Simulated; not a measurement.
## Nudged elastic band run: TaH8C20Cl3

Input file:

```yaml
crystal:
  lattice:
    - [5.048742, 0.0, 0.0]
    - [0.0, 5.048742, 0.0]
    - [0.0, 0.0, 17.800934]
  atoms:
    - { symbol: H, position: [0.4277868, 0.0, 0.0561768] }
    - { symbol: H, position: [0.0722132, 0.0, 0.0561768] }
    - { symbol: H, position: [0.9277868, 0.0, 0.0561768] }
    - { symbol: H, position: [0.5722132, 0.0, 0.0561768] }
    - { symbol: H, position: [0.4277868, 0.5, 0.0561768] }
    - { symbol: H, position: [0.0722132, 0.5, 0.0561768] }
    - { symbol: H, position: [0.9277868, 0.5, 0.0561768] }
    - { symbol: H, position: [0.5722132, 0.5, 0.0561768] }
    - { symbol: C, position: [0.25, 0.0, 0.0918323] }
    - { symbol: C, position: [0.75, 0.0, 0.0918323] }
    - { symbol: C, position: [0.25, 0.5, 0.0918323] }
    - { symbol: C, position: [0.75, 0.5, 0.0918323] }
    - { symbol: C, position: [0.25, 0.25, 0.1419701] }
    - { symbol: C, position: [0.75, 0.25, 0.1419701] }
    - { symbol: C, position: [0.25, 0.75, 0.1419701] }
    - { symbol: C, position: [0.75, 0.75, 0.1419701] }
    - { symbol: C, position: [0.00116788, 0.25024812, 0.18785476] }
    - { symbol: C, position: [0.49992076, 0.24810246, 0.1890531] }
    - { symbol: C, position: [-0.00054371, 0.75085187, 0.19501704] }
    - { symbol: C, position: [0.50014066, 0.75009115, 0.19667239] }
    - { symbol: C, position: [0.00011546, 0.01509218, 0.24216733] }
    - { symbol: C, position: [0.50392913, 0.01495378, 0.24564997] }
    - { symbol: C, position: [0.00077188, 0.48737194, 0.24111586] }
    - { symbol: C, position: [0.49290036, 0.48365529, 0.24348365] }
    - { symbol: C, position: [0.25232286, 0.07428451, 0.28831107] }
    - { symbol: C, position: [0.75699715, 0.094078, 0.29122064] }
    - { symbol: C, position: [0.24255839, 0.41552698, 0.29028675] }
    - { symbol: C, position: [0.74865365, 0.41524238, 0.28346991] }
    - { symbol: Cl, position: [0.8663752, -0.03737978, 0.48718748] }
    - { symbol: Cl, position: [0.28896842, 0.40162964, 0.47992952] }
    - { symbol: Cl, position: [0.75583301, 0.56850601, 0.37630915] }
    - { symbol: Ta, position: [1.05637178, 0.1910179, 0.38381108] }
basis:
  ecutwfc: 420.0
kpoints:
  mp_grid: { grid: [3, 3, 1] }
hamiltonian:
  xc: pbe
  dispersion: d3bj
  pseudopotentials: { kind: paw, paw: { folder: soft_1 } }
scf:
  occupations: { method: gaussian, width: 0.02 }
  lower_state_search: "off"
neb:
  images: 5
  f_tol: 0.03
  initial_path: idpp
  max_iterations: 29
  spring: { min: 2.0, max: 10.0 }
  constraints: [{ sites: [0, 1, 2, 3, 4, 5, 6, 7, 8, 9, 10, 11, 12, 13, 14, 15] }]
  final_atoms:
    - { symbol: H, position: [0.42778688, 0.0, 0.05617683] }
    - { symbol: H, position: [0.07221316, 0.0, 0.05617683] }
    - { symbol: H, position: [0.92778692, 0.0, 0.05617683] }
    - { symbol: H, position: [0.5722132, 0.0, 0.05617683] }
    - { symbol: H, position: [0.42778688, 0.50000004, 0.05617683] }
    - { symbol: H, position: [0.07221316, 0.50000004, 0.05617683] }
    - { symbol: H, position: [0.92778692, 0.50000004, 0.05617683] }
    - { symbol: H, position: [0.5722132, 0.50000004, 0.05617683] }
    - { symbol: C, position: [0.25000002, 0.0, 0.09183226] }
    - { symbol: C, position: [0.75000006, 0.0, 0.09183226] }
    - { symbol: C, position: [0.25000002, 0.50000004, 0.09183226] }
    - { symbol: C, position: [0.75000006, 0.50000004, 0.09183226] }
    - { symbol: C, position: [0.25000002, 0.25000002, 0.14197008] }
    - { symbol: C, position: [0.75000006, 0.25000002, 0.14197008] }
    - { symbol: C, position: [0.25000002, 0.75000006, 0.14197008] }
    - { symbol: C, position: [0.75000006, 0.75000006, 0.14197008] }
    - { symbol: C, position: [0.00014285, 0.2481512, 0.1890444] }
    - { symbol: C, position: [0.49887002, 0.25014978, 0.18785338] }
    - { symbol: C, position: [-2.202e-05, 0.75013934, 0.19668335] }
    - { symbol: C, position: [0.50058143, 0.75086356, 0.19501908] }
    - { symbol: C, position: [-0.00382127, 0.01510791, 0.2456555] }
    - { symbol: C, position: [0.50003857, 0.0151572, 0.24221248] }
    - { symbol: C, position: [0.00711158, 0.48377032, 0.24350108] }
    - { symbol: C, position: [0.4992156, 0.48739011, 0.24110351] }
    - { symbol: C, position: [0.24775389, 0.07468232, 0.28832925] }
    - { symbol: C, position: [0.74316329, 0.09443622, 0.29121863] }
    - { symbol: C, position: [0.25743569, 0.41543364, 0.29026932] }
    - { symbol: C, position: [0.75130106, 0.41538725, 0.28346536] }
    - { symbol: Cl, position: [0.63608573, -0.03644802, 0.48699142] }
    - { symbol: Cl, position: [0.2102705, 0.39996423, 0.48012073] }
    - { symbol: Cl, position: [0.74359124, 0.5695554, 0.37626693] }
    - { symbol: Ta, position: [1.44371972, 0.19144989, 0.38384493] }
  order_check: true
```

Launched with:

```bash
$ dft run input.yaml --threads 2 --pin off --max-ram 5120MiB --backend cpu --events-out ev --progress --plain --runs-dir out
```

Output, in part (warnings, iteration lines):

```
NEB end point (image 0): max|allowed force component| = 2.659e-2 eV/Å (the criterion of neb.relax_end_points is 1.000e-2)
NEB end point (image 6): max|allowed force component| = 2.592e-2 eV/Å (the criterion of neb.relax_end_points is 1.000e-2)
NEB iter   1: max|band force component| = 3.522e0 eV/Å  barrier→ = 3.6588 eV  barrier← = 3.6589 eV  Δτ_max = 0.2000 Å  (86 SCF iters)
NEB iter   2: max|band force component| = 1.129e0 eV/Å  barrier→ = 2.7487 eV  barrier← = 2.7488 eV  Δτ_max = 0.2000 Å  (52 SCF iters)
NEB iter   3: max|band force component| = 6.569e-1 eV/Å  barrier→ = 2.3733 eV  barrier← = 2.3734 eV  Δτ_max = 0.2000 Å  (51 SCF iters)
NEB iter   4: max|band force component| = 3.520e-1 eV/Å  barrier→ = 2.2312 eV  barrier← = 2.2314 eV  CI = image 3  Δτ_max = 0.1963 Å  (47 SCF iters)
NEB iter   5: max|band force component| = 2.661e-1 eV/Å  barrier→ = 2.1788 eV  barrier← = 2.1790 eV  CI = image 3  Δτ_max = 0.1825 Å  (49 SCF iters)
NEB iter   6: max|band force component| = 5.184e-1 eV/Å  barrier→ = 2.1304 eV  barrier← = 2.1306 eV  CI = image 3  Δτ_max = 0.0914 Å  (47 SCF iters)
NEB iter   7: max|band force component| = 7.952e-1 eV/Å  barrier→ = 2.0576 eV  barrier← = 2.0577 eV  CI = image 3  Δτ_max = 0.0910 Å  (46 SCF iters)
NEB iter   8: max|band force component| = 1.007e0 eV/Å  barrier→ = 1.9639 eV  barrier← = 1.9640 eV  CI = image 3  Δτ_max = 0.1822 Å  (44 SCF iters)
[... lines left out ...]
NEB iter  26: max|band force component| = 5.657e-1 eV/Å  barrier→ = 1.1103 eV  barrier← = 1.1104 eV  CI = image 2  Δτ_max = 0.0299 Å  (26 SCF iters)
NEB iter  27: max|band force component| = 5.837e-1 eV/Å  barrier→ = 1.1103 eV  barrier← = 1.1104 eV  CI = image 2  Δτ_max = 0.0284 Å  (23 SCF iters)
NEB iter  28: max|band force component| = 4.590e-1 eV/Å  barrier→ = 1.1103 eV  barrier← = 1.1104 eV  CI = image 2  Δτ_max = 0.0121 Å  (24 SCF iters)
Error: NEB band did not converge after 29 iterations: max|band force component| = 5.58e-1 eV/Å (threshold 3.0e-2); raise `neb.max_iterations` in a new run, which can start from the last band evaluated (`neb.initial_path`, with `crystal.atoms` and `neb.final_atoms` set to its first and last images), …
```

The run ended unconverged. The band didn't meet its force threshold, so its energies are provisional: the largest band force was still 0.56 eV/Å, and over the last iterations the top stayed at 1.11 eV. Limits of this set-up: thin slab, slab without dipole correction.

Final band (atoms are numbered from 1 in the order of the input):

```json
{"image": "0", "path coordinate (Å)": "0.00", "energy (eV)": "0.00", "C21–Ta32 (Å)": "2.69", "C22–Ta32 (Å)": "3.46"}
{"image": "1", "path coordinate (Å)": "0.95", "energy (eV)": "0.62", "C21–Ta32 (Å)": "2.94", "C22–Ta32 (Å)": "3.32"}
{"image": "2", "path coordinate (Å)": "1.57", "energy (eV)": "1.11", "C21–Ta32 (Å)": "3.15", "C22–Ta32 (Å)": "3.21"}
{"image": "3", "path coordinate (Å)": "2.30", "energy (eV)": "0.46", "C21–Ta32 (Å)": "3.33", "C22–Ta32 (Å)": "2.92"}
{"image": "4", "path coordinate (Å)": "3.67", "energy (eV)": "0.45", "C21–Ta32 (Å)": "3.35", "C22–Ta32 (Å)": "2.62"}
{"image": "5", "path coordinate (Å)": "5.12", "energy (eV)": "0.47", "C21–Ta32 (Å)": "3.50", "C22–Ta32 (Å)": "2.66"}
{"image": "6", "path coordinate (Å)": "6.58", "energy (eV)": "0.00", "C21–Ta32 (Å)": "3.46", "C22–Ta32 (Å)": "2.69"}
```

Run time: 34 min on 2 threads of Arm Neoverse V1, with other jobs on the host, peak memory 1.6 GiB.
